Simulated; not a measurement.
Reactions of CH$_{7}$BOSSi, SMILES `CB(S)O[SiH3]`.

Computed with an electronic-structure code on PBE0-D4/def2-TZVP structures; ΔE is electronic, products minus reactants. CCSD(T)/CBS is the MP2 limit (def2-TZVPP, def2-QZVPP) plus CCSD(T) − MP2 in def2-TZVPP, frozen cores. This one scheme is used for every species. Functionals use def2-TZVPP. One conformer a species, not always the lowest.

```
                                                      reaction  CCSD(T)/CBS(def2) (eV)
   `CB(S)O[SiH3]` + `COB[SiH3]` → `COB(S)O[SiH3]` + `CB[SiH3]`                    0.24
`CB(S)O[SiH3]` + `[NH2][AlH2]` → `[AlH2][NH][SiH3]` + `CB(O)S`                       ?
           `CB(S)O[SiH3]` + `C#COC` → `COB(C)S` + `C#CO[SiH3]`                    0.02
   `CB(S)O[SiH3]` + `NC1(O)C=N1` → `CNC1(O)C=N1` + `[SiH3]OBS`                    0.85
                 `CB(S)O[SiH3]` + `CC` → `CCB(S)O[SiH3]` + CH₄                   -0.02
```

(1) Fill in the missing values. (Best estimate.)

Largest T1 diagnostic: 0.014, for `COB[SiH3]`.

Results:

(1) Computed: `CB(S)O[SiH3]` + `[NH2][AlH2]` → `[AlH2][NH][SiH3]` + `CB(O)S`: +0.34 eV.

Wall times of runs on species here: PBE0-D4/def2-TZVP vibrational analysis (12 runs), 1.7 s to 3.1 min each. They ran on 2 to 4 threads of various AMD EPYC, Arm Neoverse and Intel Xeon processors (where recorded). Some shared hosts; development build.
